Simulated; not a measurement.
One composition, many first guesses: SiH5. Multiplicity 2 throughout.

Calculation: Hartree-Fock/def2-TZVP, unrestricted.

```csv
,start,first stationary point,final structure,point group,ΔE (kcal/mol)
A,pentagonal planar,saddle of order 5 (D5h; pentagonal planar),"separated H4Si + H (closest contact H···H 4.9 Å), [H].[SiH4]; against B: another conformation or arrangement",C1,0.0
B,trigonal bipyramidal,saddle of order 3 (D3h; trigonal bipyramidal),"separated H4Si + H (closest contact H···H 4.9 Å), [H].[SiH4]",C3v,0.0
C,square pyramidal,saddle of order 3 (C4v; distorted square pyramidal),"separated H4Si + H (closest contact H···H 5.0 Å), [H].[SiH4]; against B: another conformation or arrangement",Cs,0.0
```

A symmetric start tends to keep its symmetry and may stop on a saddle point; such points were followed down their imaginary modes. ΔE is the electronic energy of the final structure above the lowest one found. Bonds are judged by distance (1.2 times the sum of covalent radii, 1.32 for bridging hydrogen, 1.5 where pieces are held stiffly; atoms across a flat four-ring of two O, N, S or halogen bridges, and doubly bridged s-block atoms, are not joined). An optimiser finds the nearest stationary point, so a lower structure may exist.
Which piece holds the spin is not read from the run. Distances between the pieces and their soft modes are only loosely converged.
